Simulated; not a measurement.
All-electron atom: neutral darmstadtium in [Rn] 5f14 6d(3/2: 4, 5/2: 4) 7s2 (a chosen configuration; the ground configuration is not known). Calculated with a radial shooting solver on a logarithmic mesh with Libxc functionals: Dirac Kohn-Sham, relativistic LDA (MacDonald-Vosko exchange, VWN5 correlation), spin-unpolarised, spherical densities, finite nucleus; Fermi nuclear charge, rms radius 6.05 fm (estimated from 0.836 A^(1/3) + 0.57 fm).

Spin-orbit splittings of the eigenvalues, e(l+1/2) - e(l-1/2), with zeta = 2 splitting/(2l+1) and mean radii in bohr:

shell  occ.  splitting (eV)  zeta (eV)  <r> j=l-1/2  <r> j=l+1/2
2p        6            9592       6395      0.03278      0.04572
3p        6            2313       1542       0.1026       0.1257
3d       10           408.1      163.2       0.1071       0.1135
4p        6           654.8      436.5       0.2334       0.2758
4d       10           108.7      43.48       0.2672       0.2786
4f       14           31.88      9.109       0.2579       0.2633
5p        6           185.5      123.7       0.4804       0.5652
5d       10           26.73      10.69       0.6003       0.6264
5f       14           5.366      1.533       0.7444       0.7631
6p        6           36.24      24.16        1.054        1.297
6d        8           2.505      1.002        1.809        1.986

The run behind this needed 0.16 s on one thread (processor not recorded).
